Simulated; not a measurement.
A set of 12 reactions (ligand exchange), with CCSD(T)/CBS values in kJ/mol:

```json
{"reaction": "`[CH3][W](=[O])([F])=[S]` + HCl → `[O]=[W]([F])(=[S])[Cl]` + CH₄", "ΔE": "-125.2"}
{"reaction": "`[SiH3][CH2][GeH2][Cl]` + `CN[SiH2]Cl` → `C[N]([SiH2]Cl)[GeH2][Cl]` + `C[SiH3]`", "ΔE": "-23.5"}
{"reaction": "`C=NCO[SiH3]` + `O[AsH2]` → `[SiH3]O[AsH2]` + `C=NCO`", "ΔE": "-3.0"}
{"reaction": "`[SiH3]N([SiH3])[Si]Br` + NH₃ → `N[Si]N([SiH3])[SiH3]` + HBr", "ΔE": "44.0"}
{"reaction": "`BC([SiH3])OC` + `[NH2][SbH2]` → `[SiH3][NH][SbH2]` + `BCOC`", "ΔE": "-62.6"}
{"reaction": "`[F][GeH]([Cl])[N]([SiH3])[SiH3]` + H–F → `[F][GeH]([F])[Cl]` + `[SiH3]N[SiH3]`", "ΔE": "-20.6"}
{"reaction": "`CS[Si]O[SiH3]` + `NB(F)F` → `FB(F)N[SiH3]` + `CS[Si]O`", "ΔE": "48.2"}
{"reaction": "`B[S][Al]([F])[F]` + `Cl[SiH]1N[SiH2]1` → `BN1[SiH2][SiH]1Cl` + `[F][Al]([F])[SH]`", "ΔE": "-18.3"}
{"reaction": "`SCOBCl` + `OC(F)(F)F` → `FC(F)(F)OBCl` + `OCS`", "ΔE": "30.5"}
{"reaction": "`B/C=C/[SiH3]` + `O[SiH3]` → `BO[SiH3]` + `C=C[SiH3]`", "ΔE": "-117.9"}
{"reaction": "`[CH3][SnH2][AlH2]` + HCl → `[CH3][SnH2][Cl]` + `[AlH3]`", "ΔE": "-56.6"}
{"reaction": "`C[Si](F)(F)N=C=O` + H–F → `O=C=N[Si](F)(F)F` + CH₄", "ΔE": "-136.1"}
```

Isolated molecules relaxed with PBE0-D4/def2-TZVP; ΔE leaves out vibrations. CCSD(T)/CBS adds triple-zeta CCSD(T) − MP2 to the extrapolated MP2 energy (def2 sets, frozen cores). This one scheme is used for every species. DFT in def2-TZVPP. B3LYP here is the variant with VWN-RPA as its local correlation; programs differ in this. Elements past krypton have def2 core potentials. For As, Br, Ge, Sb, Sn, W outer-core shells are correlated without core-valence functions, which leaves a few kJ/mol of doubt a bond. Scalar relativity is left out up to krypton. One conformer a species, not always the lowest. Close contacts that the SMILES don't draw, and that count in the energies: H···Al 1.92 Å in `B[S][Al]([F])[F]`.

**Question.** Give the mean, mean absolute and largest difference (level minus CCSD(T)/CBS, kJ/mol) for: PBE-D4, PBE0-D4, ωB97X-V, B2PLYP, PBE, PBE0, B3LYP, MP2/def2-TZVPP, SCS-MP2/def2-TZVPP, MP2/def2-QZVPP, SCS-MP2/def2-QZVPP, HF/CBS(def2), MP2/CBS(def2), CCSD/CBS(def2). (Best estimate.)

**Answer.** Computed: 
```csv
level,mean,mean absolute,largest
PBE-D4,3.9,7.6,24.8
PBE0-D4,2.4,4.6,12.8
ωB97X-V,-3.2,3.5,-16.0
B2PLYP,-5.1,6.1,-21.3
PBE,2.4,8.5,-24.1
PBE0,0.9,5.5,-19.4
B3LYP,-5.8,7.2,-33.1
MP2/def2-TZVPP,-2.0,2.9,-15.5
SCS-MP2/def2-TZVPP,-4.9,5.6,-11.5
MP2/def2-QZVPP,-1.7,2.9,-16.5
SCS-MP2/def2-QZVPP,-4.7,5.2,-12.3
HF/CBS(def2),-15.4,16.8,-39.2
MP2/CBS(def2),-0.9,3.5,-17.1
CCSD/CBS(def2),-1.5,2.8,-6.8
```

The largest T1 diagnostic in the set is 0.023, for `[CH3][W](=[O])([F])=[S]` (customary mark 0.02).

CCSD(T)/CBS is a level of theory with its own doubt, and the functionals carry their triple-zeta basis error, so these figures describe this set and don't rank the functionals.

Wall-clock times of runs on species here (2 to 14 atoms): PBE-D4/def2-TZVPP single point (45 runs), 0.2 to 21 s each on 2 to 4 threads, plus one NVIDIA H100 GPU for 3 of the runs; PBE0-D4/def2-TZVPP single point (45 runs), 0.15 to 29 s each on 2 to 4 threads, plus one NVIDIA H100 GPU for 3 of the runs; wB97X-V/def2-TZVPP single point (45 runs), 0.4 to 17 s each on 2 to 4 threads, plus one NVIDIA H100 GPU for 3 of the runs; MP2/def2-QZVPP single point (35 runs), 3.6 to 40 s each on 2 to 4 threads, plus one NVIDIA H100 GPU for 4 of the runs; CCSD(T)/def2-TZVPP single point (45 runs), 0.25 s to 7.1 min each on 2 to 4 threads, plus one NVIDIA H100 GPU for 7 of the runs; PBE0-D4/def2-TZVP vibrational analysis (37 runs), 1.2 s to 5.3 min each on 2 to 4 threads, plus one NVIDIA H100 GPU for 2 of the runs. They ran on various AMD EPYC, Arm Neoverse and Intel Xeon processors (where recorded). Some hosts and some GPUs were shared, and the program was a development build.
